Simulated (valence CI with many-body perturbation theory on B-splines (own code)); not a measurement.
## Og53+: one-electron terms

Method: valence CI with perturbative core correlation (CI+MBPT): five valence electrons over a frozen Dirac-Fock core [Kr] 4d10 4f14, a basis of 9 s, 9 p, 8 d, 6 f, 3 g, 1 h functions for each j, with the one-electron correlation potential Σ1, the two-electron term Σ2, the three-electron term Σ3, Breit, model QED; selected CI, second order for the rest (own B-spline code, finite nucleus).

No measured spectrum was set against this ion. As an estimate, large intervals hold to a few tenths of a per cent, small ones and those within an open d or f shell to about a per cent. The list stops below the first excitations out of the core. The start configuration was taken from a lighter ion of the sequence.

These are the spectroscopic orbitals of the CI (the correlating ones are not listed), shaped by the core and the other valence electrons. h is the expectation value of the core's Dirac-Fock operator, without the valence repulsion; Σ1 is computed up to l = 3 at one energy for each symmetry, that of its lowest orbital but kept below the first core excitation, so for empty shells it is not the orbital's own correlation shift; Breit and QED include the response of the core.

```csv
Orbital,h (hartree),Σ1 (cm⁻¹),Breit (cm⁻¹),QED (cm⁻¹),⟨r⟩ (bohr)
5s1/2,-116.66,-30013,36011,23060,0.3834
6s1/2,-72.507,-10677,16630,10931,0.6190
7s1/2,-49.57,-5216,8909,6015,0.9108
8s1/2,-36.054,-3009,5430,3689,1.257
5p1/2,-112.02,-31635,54561,6069,0.3839
6p1/2,-70.087,-11230,25391,2876,0.6261
7p1/2,-48.164,-5563,13540,1608,0.9226
8p1/2,-35.167,-3233,8331,994,1.274
5p3/2,-97.074,-19985,19750,5896,0.4469
6p3/2,-62.653,-8137,9799,2973,0.7037
7p3/2,-43.89,-4291,6815,1721,1.015
8p3/2,-32.479,-2582,4294,1088,1.382
5d3/2,-89.994,-19163,17848,-470,0.4506
6d3/2,-58.871,-8198,9079,-216,0.7183
7d3/2,-41.641,-4459,5346,-119,1.040
5d5/2,-87.58,-17240,12102,374,0.4649
6d5/2,-57.612,-7512,6151,213,0.7353
7d5/2,-40.895,-4113,3728,132,1.060
5f5/2,-79.078,-16596,7334,-946,0.4639
6f5/2,-53.169,-7316,3950,-500,0.7474
5f7/2,-78.367,-15562,4199,-488,0.4694
6f7/2,-52.783,-6825,2148,-254,0.7539
5g7/2,-70.303,,2478,-313,0.4503
5g9/2,-70.146,,677,-157,0.4525
```

Among the shells of the start configuration 5s2 5p3, Σ1 is largest in size for 5p1/2, where it is 0.13 % of h.

Lowest root of each symmetry, sizes in configuration state functions:

```tsv
J	Parity	Roots	Reference	Variational	Second order	Change by selected CI (cm⁻¹)	Change by second order (cm⁻¹)
3/2	even	2	104	23359	379118	-14655	-11
5/2	even	2	118	24418	392654	-15031	-16
1/2	odd	1	30	9294	197862	-13959	-18
3/2	odd	2	47	16259	361295	-13176	-10
5/2	odd	2	44	23038	721688	-12465	-24
```

Time and hardware: the calculation behind this took 80 s of wall time on one thread of Intel Xeon 6975P-C (Granite Rapids). The host was shared with other jobs.
